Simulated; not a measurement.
Values are calculated unless marked as measured or tabulated.
Species: Og. Configuration: [Rn] 5f14 6d9 7s2 7p6 6f1 (a chosen configuration; the ground configuration is not known).

Level of theory: scalar-relativistic Kohn-Sham, LDA (Slater exchange, Perdew-Wang correlation), spin-polarised, spherical densities, finite nucleus; open shells are filled with parallel spins first (spin-orbit coupling, left out, can overturn this in heavy ions); Fermi nuclear charge, rms radius 6.14 fm (estimated from 0.836 A^(1/3) + 0.57 fm) (a radial shooting solver on a logarithmic mesh with Libxc functionals).

Energy parts (eV):
total: -1472943.30
kinetic: 2054263.62
electron-nucleus: -4018292.77
Hartree: 510953.88
exchange-correlation: -19868.02

Orbitals (lengths in bohr, moments of r in powers of bohr; <r^-3> diverges for s and p1/2):
orbital	occ.	eigenvalue (eV)	<1/r>	<r^-3>	<r^4>	<r>
1s up	1	-222540.5	217.0	-	4.372e-08	0.008808
1s down	1	-222540.5	217.0	-	4.372e-08	0.008808
2s up	1	-46603.57	51.14	-	5.104e-06	0.03709
2s down	1	-46603.51	51.14	-	5.104e-06	0.03709
2p up	3	-33544.50	33.78	150800	7.052e-06	0.03877
2p down	3	-33544.43	33.78	150800	7.052e-06	0.03877
3s up	1	-12675.63	17.88	-	0.0001848	0.09766
3s down	1	-12675.59	17.88	-	0.0001848	0.09766
3p up	3	-9218.789	13.26	40660	0.0003035	0.1093
3p down	3	-9218.750	13.26	40660	0.0003035	0.1093
3d up	5	-7353.238	11.78	3267	0.0002504	0.1015
3d down	5	-7353.184	11.78	3267	0.0002504	0.1015
4s up	1	-3741.897	7.767	-	0.003425	0.2082
4s down	1	-3741.834	7.767	-	0.003425	0.2082
4p up	3	-2626.171	6.064	12080	0.006033	0.2387
4p down	3	-2626.113	6.064	12080	0.006033	0.2387
4d up	5	-1918.872	5.387	922.2	0.007380	0.2470
4d down	5	-1918.806	5.387	922.2	0.007380	0.2470
4f up	7	-1292.110	5.007	216.4	0.006476	0.2331
4f down	7	-1292.047	5.007	216.4	0.006475	0.2331
5s up	1	-1045.122	3.706	-	0.04728	0.4066
5s down	1	-1045.002	3.706	-	0.04728	0.4066
5p up	3	-667.1389	2.942	3616	0.09180	0.4780
5p down	3	-667.0219	2.942	3616	0.09179	0.4780
5d up	5	-403.6236	2.521	248.4	0.1517	0.5353
5d down	5	-403.4949	2.521	248.5	0.1516	0.5352
6s up	1	-234.1707	1.743	-	0.7027	0.8016
6s down	1	-233.8036	1.745	-	0.7009	0.8011
5f up	7	-167.0405	2.115	45.80	0.2927	0.6109
5f down	7	-166.8569	2.116	45.84	0.2918	0.6105
6p up	3	-123.8630	1.339	849.0	1.717	0.9959
6p down	3	-123.2816	1.340	851.1	1.716	0.9954
6d up	5	-47.0005	1.016	43.11	5.123	1.279
6d down	4	-46.3738	1.016	43.04	5.170	1.281
7s up	1	-37.0775	0.7484	-	16.40	1.744
7s down	1	-36.6703	0.7453	-	16.64	1.749
7p up	3	-14.2593	0.5114	117.3	71.18	2.473
7p down	3	-14.1082	0.5085	115.3	72.48	2.484
6f up	1	-0.4551	0.06957	0.006965	124300	16.46
6f down	0	-0.3307	0.06584	0.005842	163100	17.49

The highest occupied level is 6f up at -0.455 eV. The density falls to 0.001 e/bohr^3 at r = 4.46 bohr. Spin moment in Bohr magnetons: 2.

Time and hardware: the run behind this took 0.58 s (wall time) on one thread (processor not recorded).
